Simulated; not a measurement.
Two structures of CH$_{7}$BFN, singlet, reached by relaxing down either side of one saddle point (PBE0-D4/def2-TZVP). Energies are electronic, without zero-point energy. Program: an electronic-structure code. Basis: def2-TZVPP and def2-QZVPP. Cores are frozen in the correlated methods. Extrapolation: Hartree–Fock as exp(−7.88 √X), correlation as X^−2.97. First:

```xyz
11
angstrom
B -0.8439 1.1763 -0.2680
N -0.3869 0.0302 0.3819
C -0.0681 -1.2446 -0.2396
H -1.1692 2.1148 0.3957
H -0.8647 1.1871 -1.4633
H 1.4064 0.6890 0.4602
F 2.3308 0.7838 0.5742
H -0.4474 -0.0149 1.3897
H -0.0185 -1.1064 -1.3189
H 0.8961 -1.6232 0.1072
H -0.8346 -1.9920 -0.0191
```

Second:

```
11
angstrom
B -0.1836 1.3308 -0.2020
N 0.0215 -0.0785 0.6173
C 0.1214 -1.2607 -0.2519
H -0.2631 2.1788 0.6689
H -1.2069 1.1667 -0.8431
H 0.8661 0.0171 1.1755
F 0.9683 1.4354 -0.9886
H -0.7530 -0.1732 1.2675
H 0.9353 -1.0955 -0.9547
H 0.3015 -2.1701 0.3235
H -0.8076 -1.3507 -0.8124
```

Problem. Which bonds change from the first to the second?

Solution. CH₆BN ([BH2][NH][CH3]) + HF → CH₅N ([CH3][NH2]) + BH₂F ([BH2][F]) (still joined by a long B–N bond); bonds formed: B1–F7, N2–H6; bonds broken: H6–F7; bonds weakened to dative contacts: B1–N2.

Problem. Give the saddle point's structure and its height above each. (An estimate is asked for; the value comes from the calculation.)

Solution. Computed: 74.3 kJ/mol above the first and 151.7 kJ/mol above the second (CCSD(T) at an estimated basis limit (MP2 extrapolated from triple and quadruple zeta, plus CCSD(T) − MP2 in triple zeta)).
B1  (-0.354, 1.212, -0.170)
N2  (-0.059, -0.087, 0.515)
C3  (-0.102, -1.353, -0.204)
H4  (-0.855, 2.068, 0.493)
H5  (-0.485, 1.176, -1.356)
H6  (1.139, 0.627, 0.442)
F7  (1.437, 1.572, 0.022)
H8  (-0.405, -0.167, 1.461)
H9  (0.363, -1.222, -1.181)
H10  (0.448, -2.126, 0.338)
H11  (-1.127, -1.700, -0.360)
(Å)

The T1 diagnostic stays at or below 0.012.

Steps of this kind, hydrogen fluoride cutting a network bond, underlie vapour etching and the fluorination step of atomic layer etching.

Labels in which every atom is bracketed show which atoms are joined, not bond orders.

For scale, one of the runs: CCSD(T)/def2-TZVPP, 222 basis functions, launched by `dft run in.yaml --threads 4 --pin off --events-out ev --progress --plain --max-ram 9574MiB`. The run took 90 s on 4 CPU threads of an Intel Xeon (shared host), with 3.8 GiB of host memory at its peak.
